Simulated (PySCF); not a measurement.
Compound: C₆H₈Si.
SMILES with atom numbers: `[CH:1]#[C:2][SiH:3]1[CH2:4][CH:5]=[CH:6][CH2:7]1` (hydrogens: H8 on C1; H9 on Si3; H10, H11 on C4; H12 on C5; H13 on C6; H14, H15 on C7)

Cartesian coordinates in Å at the GFN2-xTB level; atoms count from 1:
```xyz
15
C6H8Si angstrom
C      3.2758   -0.7371   -0.1688
C      2.1463   -0.4685   -0.4819
Si     0.4039   -0.0557   -0.9530
C     -0.8509   -1.2302   -0.1190
C     -1.6418   -0.3349    0.7886
C     -1.3506    0.9535    0.8354
C     -0.2377    1.4833   -0.0204
H      4.2644   -0.9720    0.1054
H      0.2919    0.0256   -2.4150
H     -0.3771   -2.0248    0.4605
H     -1.5181   -1.7241   -0.8278
H     -2.4308   -0.7751    1.3826
H     -1.8838    1.6468    1.4709
H      0.5201    1.9585    0.6053
H     -0.6159    2.2626   -0.6846
```

The closed-shell SCF was solved with PySCF and density fitting under several settings on one GFN2-xTB geometry (grid level 2 and gas phase unless stated).

```json
{"settings": "PBE0/pcSseg-1", "basis functions": "166", "SCF cycles": "14", "E (Eh)": "-522.4263", "HOMO (eV)": "-7.11", "LUMO (eV)": "0.02", "dipole (D)": "0.17"}
{"settings": "B3LYP/def2-SVPD", "basis functions": "208", "SCF cycles": "13", "E (Eh)": "-522.6465", "HOMO (eV)": "-6.90", "LUMO (eV)": "-0.25", "dipole (D)": "0.20"}
```

Question: Estimate the rows for these settings: (1) HSE06/3-21G; (2) B3LYP/pcSseg-1, fitting basis def2-qzvpp-jkfit.

Answer: 
| settings | basis functions | SCF cycles | E (Eh) | HOMO (eV) | LUMO (eV) | dipole (D) |
| --- | --- | --- | --- | --- | --- | --- |
| HSE06/3-21G | 83 | 14 | -519.6977 | -6.52 | 0.18 | 0.29 |
| B3LYP/pcSseg-1, fitting basis def2-qzvpp-jkfit | 166 | 10 | -522.8674 | -6.88 | -0.16 | 0.15 |

Question: Over all rows, what range does the HOMO–LUMO gap span?

Answer: From 6.65 eV (B3LYP/def2-SVPD) to 7.13 eV (PBE0/pcSseg-1). The functional of the narrowest has 20 % exact exchange, that of the widest 25 % exact exchange.

Question: Compare two rows with the functional B3LYP: B3LYP/pcSseg-1, fitting basis def2-qzvpp-jkfit and B3LYP/def2-SVPD. Which energy is lower, and by how much?

Answer: B3LYP/pcSseg-1, fitting basis def2-qzvpp-jkfit (166 functions) lies 0.2209 Eh or 139 kcal/mol below B3LYP/def2-SVPD (208 functions). The smaller set gives the lower energy; the two sets aren't nested, so the variational bound doesn't order them by size.

Cycle counts include a coarse-grid stage where the run had one.

Wall time of the runs with 15 atoms in the input: PBE0/pcSseg-1 NMR shielding, 19 s; TDDFT B3LYP/def2-SVPD, 44 s; HSE06/3-21G indirect spin-spin coupling, 63 s; B3LYP/pcSseg-1 NMR shielding, 70 s. They ran on one thread of Arm Neoverse V1 (where recorded). The times give a sense of scale, and aren't a controlled comparison. Some hosts were shared, so the times are rough.
